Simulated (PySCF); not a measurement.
# AsSb3SeSeSe nortricyclane: computed shieldings and shifts

AsSb3SeSeSe nortricyclane, AsSb3Se3, point group C3v.

Geometry (Å), atoms numbered from 1 in this order:
```xyz
7

As   -0.5013   -0.2768    1.8682
Se   -1.9866    1.0030    0.5517
Sb   -0.9482    1.0760   -1.7748
Sb    0.4052   -1.4452   -1.7534
Se   -0.2430   -2.2381    0.5800
Sb    1.8140    0.9440   -1.0376
Se    1.5517    0.8352    1.4975
```

GIAO calculations in PySCF on the PBE0-D3(BJ)/def2-SVP structure: isolated species, scalar relativity only through the core potential, equivalent atoms averaged; basis pcSseg-1 (def2-TZVP on Sb).

(1) Give the isotropic shieldings (ppm) with PBE0, wB97X-D.

(2) And the chemical shifts, against references computed in the same way?

(3) Which part of the shielding of Se2/Se5/Se7 depends on the functional?

Answers

(1) 
```json
{"atoms": "Se2/Se5/Se7", "environment": "selenium bonded to As, Sb", "PBE0": "1000", "wB97X-D": "1103"}
{"atoms": "As1", "environment": "arsenic bonded to 3 Se", "PBE0": "606", "wB97X-D": "602"}
{"atoms": "HOMO–LUMO gap (eV)", "environment": "–", "PBE0": "3.97", "wB97X-D": "7.10"}
```

(2) 
| atoms | nucleus, reference | PBE0 | wB97X-D |
| --- | --- | --- | --- |
| Se2/Se5/Se7 | $^{77}$Se, Me2Se | 769 | 660 |
| As1 | $^{75}$As, AsH3 | 1305 | 1293 |

(3) Diamagnetic: PBE0 2998, wB97X-D 2998 ppm; paramagnetic: PBE0 -1997, wB97X-D -1895 ppm. The diamagnetic part, set mainly by inner electrons, hardly moves; the paramagnetic part goes with low-lying magnetically allowed excitations and carries the spread.

Sb is described by an effective core potential, so it has no shielding of its own here; spin–orbit effects on the atoms bonded to it, which can be large, are absent, and the values of these neighbours are rough. Relativistic effects, spin–orbit coupling among them, are left out; they matter for As, Se and for the light atoms bonded to it.

Wall times with 7 atoms in the input: PBE0/pcSseg-1 Sb:def2-TZVP NMR shielding, 7.5 min; wB97X-D/pcSseg-1 Sb:def2-TZVP NMR shielding, 8.5 min. They ran on one thread of AMD EPYC. The times give a sense of scale, and aren't a controlled comparison. The hosts were shared with other jobs, which can slow a run.
